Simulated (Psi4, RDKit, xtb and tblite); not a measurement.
Relaxed torsion scan: SMILES S[SiH2][CH2][GeH3]. Scanned: dihedral H5–S1–Si2–C3 and dihedral S1–Si2–C3–Ge4; all other coordinates were relaxed at GFN2-xTB. Points at φ and −φ are mirror images. Heavy atoms are numbered in the order of the SMILES S[SiH2][CH2][GeH3], hydrogens after them in the order of the atoms that carry them; the mirror image has the same energies with the sign of each dihedral reversed.

Levels: GFN2-xTB (xtb and tblite); PBE/def2-SVP // GFN2-xTB (Psi4); PBE-D3(BJ)/def2-SVP // GFN2-xTB (Psi4); UFF // GFN2-xTB (RDKit).

Energies in kJ/mol at chosen points (x: dihedral H5–S1–Si2–C3 (°); y: dihedral S1–Si2–C3–Ge4 (°)), relative to x = 180, y = 180:

| method | (30, 90) | (-150, 90) | (-30, 150) | (-120, -60) | (-30, 0) | (-120, 120) | (-90, -150) |
|---|---|---|---|---|---|---|---|
| GFN2-xTB | 4.6 | 4.0 | 4.2 | 4.3 | 6.3 | 7.6 | 4.7 |
| PBE/def2-SVP | 5.8 | 3.3 | 6.2 | 2.7 | 7.6 | 6.9 | 1.8 |
| PBE-D3(BJ)/def2-SVP | 5.0 | 2.6 | 6.0 | 1.5 | 5.7 | 6.9 | 1.9 |
| UFF | 6.3 | 6.2 | 6.0 | 4.0 | 22.6 | 12.1 | 6.6 |
